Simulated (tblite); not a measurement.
C4H17N3Si3.
Numbering: `[CH3:1][C:2]([CH3:3])([CH3:4])[N:5]1[SiH2:6][NH:7][SiH2:8][NH:9][SiH2:10]1` (hydrogens: H11, H12, H13 on C1; H14, H15, H16 on C3; H17, H18, H19 on C4; H20, H21 on Si6; H22 on N7; H23, H24 on Si8; H25 on N9; H26, H27 on Si10)

Cartesian coordinates in Å at the GFN2-xTB level; atoms count from 1:
```xyz
27
C4H17N3Si3 angstrom
C     -2.1502    1.2511    0.5222
C     -1.4755   -0.0376    0.0466
C     -2.0909   -0.3956   -1.3099
C     -1.7795   -1.1476    1.0598
N     -0.0280    0.1290   -0.0804
Si     0.8681   -1.0006   -1.0490
N      2.4438   -1.2302   -0.3851
Si     3.5088    0.0024    0.1688
N      2.4663    1.3374    0.4621
Si     0.7954    1.2988    0.8936
H     -1.9292    2.0670   -0.1592
H     -1.8132    1.5276    1.5157
H     -3.2285    1.1080    0.5537
H     -1.7487   -1.3649   -1.6548
H     -3.1757   -0.4212   -1.2315
H     -1.8127    0.3510   -2.0483
H     -1.3623   -0.8844    2.0283
H     -2.8535   -1.2872    1.1633
H     -1.3347   -2.0839    0.7360
H      0.3031   -2.3582   -1.0136
H      0.9246   -0.4942   -2.4315
H      2.8663   -2.1217   -0.5705
H      4.4860    0.4327   -0.8411
H      4.1818   -0.5092    1.3720
H      2.9254    2.2066    0.6656
H      0.3545    2.6731    0.6135
H      0.6387    0.9780    2.3266
```

Calculated harmonic vibrations of the isolated species, GFN2-xTB (tblite), most abundant isotopes, no scaling. This tight-binding method is rough: wavenumbers can miss measured ones by several per cent, in bad cases by 10 to 20. Modes of hydrogen on silicon can be 10 to 20 % off. One conformer, not necessarily the lowest.

Harmonic wavenumbers (cm⁻¹): 40.9, 55.5, 104.7, 107.4, 155.3, 188.3, 204.1, 208.4, 240.3, 254.3, 303.2, 306.1, 313.6, 344.4, 353.1, 370.7, 413.5, 436.5, 451.1, 524.8, 534.0, 542.0, 561.5, 571.8, 635.8, 655.0, 666.5, 691.3, 705.6, 790.5, 797.9, 805.5, 821.9, 849.9, 863.8, 945.9, 947.2, 955.1, 990.2, 995.3, 1007.3, 1032.0, 1048.2, 1058.8, 1184.7, 1216.9, 1226.0, 1239.4, 1249.8, 1392.7, 1398.0, 1420.7, 1480.7, 1491.1, 1493.8, 1496.5, 1504.5, 1513.5, 2123.4, 2149.7, 2166.9, 2194.3, 2198.3, 2205.0, 3018.2, 3020.4, 3028.4, 3039.3, 3043.6, 3050.7, 3052.5, 3059.3, 3070.1, 3518.2, 3519.9.

A = 1540, B = 614.2, C = 502.1 MHz; mass 191.073 u (most abundant isotopes); point group C1, symmetry number 1.

**Question.** What is the zero-point energy?

**Answer.** ½Σν̃ = 45808 cm⁻¹ = 130.97 kcal/mol.

**Question.** What is S at 200 K and 1 bar for an ideal gas of classical rigid rotors and harmonic oscillators?

**Answer.** Translation 39.69, rotation 29.70, vibration 28.74: S = 98.1 cal/(mol K).

**Question.** And Cp and H(200 K) − H(0)?

**Answer.** Cp = 43.01 cal/(mol K), of which vibrations give 35.06 (their classical limit is 75 R = 149.0); H(200 K) − H(0) = 4.87 kcal/mol without the zero-point energy, 3.28 from vibrations.

**Question.** How do the functions run with temperature in this model?

**Answer.** 
| T (K) | S (cal/(mol K)) | Cp (cal/(mol K)) | H − H(0) (kcal/mol) | G − H(0) (kcal/mol) | ln q(vib) |
| --- | --- | --- | --- | --- | --- |
| 100 | 75.5 | 24.2 | 1.50 | -6.05 | 2.31 |
| 300 | 118.8 | 60.0 | 10.04 | -25.62 | 10.43 |
| 500 | 156.0 | 86.1 | 24.82 | -53.20 | 18.95 |
| 800 | 202.2 | 110.1 | 54.56 | -107.19 | 30.96 |
| 1000 | 227.9 | 120.4 | 77.67 | -150.25 | 38.25 |

q(vib) and H(0) count from the zero-point level.

**Question.** Blend soft modes into free rotors: weight 1/[1 + (100 cm⁻¹/ν̃)⁴] for the oscillator and the rest for a rotor with moment μB/(μ + B), μ = h/(8π²ν), B = 10⁻⁴⁴ kg m². What vibrational entropy results?

**Answer.** 26.97 cal/(mol K) in place of 28.74, which changes −T·S at 200 K by +0.35 kcal/mol.

Hindered rotation and anharmonicity are outside this model. Other conformers, if any are populated, would add a mixing term that is left out. The structure is chiral; the term R ln 2 for an equal mix with its mirror image is left out.

Time: 7.8 s. Hardware: one thread of an Intel Xeon at 2.50 GHz, shared host with 64 logical CPUs at a one-minute load of 20. This covers the Hessian and the dipole derivatives.
